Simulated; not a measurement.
`CN[BH][AlH2]` + `CBN` → `CB[NH][AlH2]` + `BNC`  (cleavage of the Al–B bond)

Program: an electronic-structure code. Geometries: PBE0-D4/def2-TZVP. ΔE: electronic, gas phase. CBS: MP2 limit from def2 TZ/QZ plus the TZ coupled-cluster correction, frozen cores. Functionals use def2-TZVPP. One conformer a species, not always the lowest. Close contacts that the SMILES don't draw, and that count in the energies: H···Al 1.95 Å in `CB[NH][AlH2]`.

(1) Is it downhill or uphill in electronic energy at CCSD(T)/CBS, and by how much? (An estimate is asked.)

(2) What do these levels give: LDA (SPW92), revPBE-D4, PBE0-D4, r2SCAN0-D4, CAM-B3LYP-D4, r2SCAN, CAM-B3LYP, CCSD(T)/def2-SVP, SCS-MP2/def2-TZVPP, MP2/def2-QZVPP, SCS-MP2/def2-QZVPP, HF/CBS(def2)? (Best estimate.)

Largest T1 diagnostic among the species: 0.014.

Results:

(1) The calculation gave: Downhill: ΔE = -26.8 kcal/mol.

(2) Computed: LDA (SPW92) -26.2, revPBE-D4 -24.1, PBE0-D4 -25.2, r2SCAN0-D4 -27.8, CAM-B3LYP-D4 -26.4, r2SCAN -27.7, CAM-B3LYP -26.1, CCSD(T)/def2-SVP -27.2, SCS-MP2/def2-TZVPP -27.7, MP2/def2-QZVPP -28.8, SCS-MP2/def2-QZVPP -28.0, HF/CBS(def2) -26.0 kcal/mol.

From PBE to PBE0 (25 % exact exchange), in def2-TZVPP and without D4, ΔE moves by −1.0 kcal/mol. In def2-TZVPP, CCSD(T) changes the Hartree–Fock value by −0.9 kcal/mol (the triples alone add −0.2 kcal/mol) and MP2 changes it by −2.9 kcal/mol. Leaving LDA and LC-ωPBE aside and taking each functional with its dispersion term where it has one, the values spread over 3.7 kcal/mol, from r2SCAN0-D4 to revPBE-D4. LDA lies −2.3 kcal/mol from PBE without D4.

Wall times of runs on species here (9 to 11 atoms): revPBE-D4/def2-TZVPP single point (4 runs), 0.75 to 2.8 s each; CAM-B3LYP-D4/def2-TZVPP single point (4 runs), 0.9 to 4.9 s each; r2SCAN0-D4/def2-TZVPP single point (4 runs), 1.4 to 7.5 s each; CCSD(T)/def2-TZVPP single point (4 runs), 10 s to 8.4 min each. They ran on 2 to 4 threads of Arm Neoverse V1 or Arm Neoverse V2 (where recorded). Some hosts were shared, and the program was a development build.
